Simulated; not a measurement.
Be2+, 2 electrons, occupied as [He].

All-electron calculation, Dirac Kohn-Sham, LDA (Slater exchange, Perdew-Wang correlation), spin-unpolarised, spherical densities, point nucleus. Program: a radial shooting solver on a logarithmic mesh with Libxc functionals.

Energy parts (eV):
part                    energy
total                 -365.900
kinetic                363.331
electron-nucleus      -794.856
Hartree                122.270
exchange-correlation   -56.645

Orbitals (lengths in bohr, moments of r in powers of bohr; <r^-3> diverges for s and p1/2; r(max) is where P^2 peaks):
1s1/2: occ. 2; eigenvalue (eV) -130.8035; r(max) 0.2677; <1/r> 3.651

The highest occupied level is 1s1/2 at -130.80 eV. For comparison, the ionisation energy in NIST's Atomic Spectra Database is 153.90 eV (theoretical). In exact Kohn-Sham theory the highest level is minus the ionisation energy, but local and semilocal functionals leave it too shallow, through self-interaction and a potential that decays too fast; potentials with the right tail come closer. Summed over all electrons, <r^2> = 0.4808 bohr^2, which gives a Langevin (diamagnetic) susceptibility term of -0.381 x 10^-6 cm^3/mol.

Cost: the calculation behind this needed 0.03 s (wall time) on one thread (processor not recorded).
